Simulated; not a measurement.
Isoelectronic series with 7 electrons, all held in the configuration [He] 2s2 2p3, which need not be the ground one along the series. All-electron calculation, scalar-relativistic Kohn-Sham, LDA (Slater exchange, Perdew-Wang correlation), spin-unpolarised, spherical densities, point nucleus. Program: a radial shooting solver on a logarithmic mesh with Libxc functionals. Total energies (hartree) and orbital eigenvalues (hartree):

| ion | E (hartree) | 2p | 2s | 1s |
|---|---|---|---|---|
| N | -54.05457 | -0.26604 | -0.67696 | -14.02021 |
| P8+ | -304.71197 | -12.54799 | -14.07015 | -86.01821 |
| V16+ | -766.76785 | -41.00369 | -43.81783 | -223.1836 |
| Ga24+ | -1444.89512 | -85.73657 | -90.28816 | -426.9316 |
| Ag40+ | -3480.79454 | -225.1988 | -236.4465 | -1044.393 |
| Cs48+ | -4861.8818 | -320.7664 | -338.4716 | -1465.801 |
| Eu56+ | -6507.1579 | -434.2911 | -462.0625 | -1969.709 |
| Lu64+ | -8439.9368 | -566.4618 | -609.6675 | -2564.008 |
| Au72+ | -10691.3743 | -718.0881 | -784.6219 | -3259.356 |
| Fr80+ | -13304.0535 | -890.1117 | -991.5763 | -4070.482 |
| Am88+ | -16338.2730 | -1083.618 | -1237.252 | -5018.477 |
| Lr96+ | -19884.0336 | -1299.847 | -1531.890 | -6135.150 |
| Rg104+ | -24086.7315 | -1540.202 | -1892.380 | -7472.369 |

Cost: 13 timed runs behind this took 0.04 to 0.06 s of wall time each (median 0.05 s), on one thread (processor not recorded).
